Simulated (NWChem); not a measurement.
```
                    SMILES         formula  geometry optimised at
-  -----------------------  --------------  ---------------------
A             CN[Si@H](O)F        CH6FNOSi          PBE0/def2-SVP
B  [F][Zr]([Cl])([Cl])[Cl]          ZrCl3F          PBE0/def2-SVP
C          F/C([SiH3])=C/C         C3H7FSi          PBE0/def2-SVP
D              [SH][Pb][I]  PbHSI, singlet          PBE0/def2-SVP
```

Rank by dipole moment, lowest first, as NWChem gives it at KT2/def2-SVP; def2 core potentials past Kr. Flexible species stand in one conformer each, which need not be the lowest.

B (0.01 D), A (0.92 D), C (1.59 D), D (4.02 D)
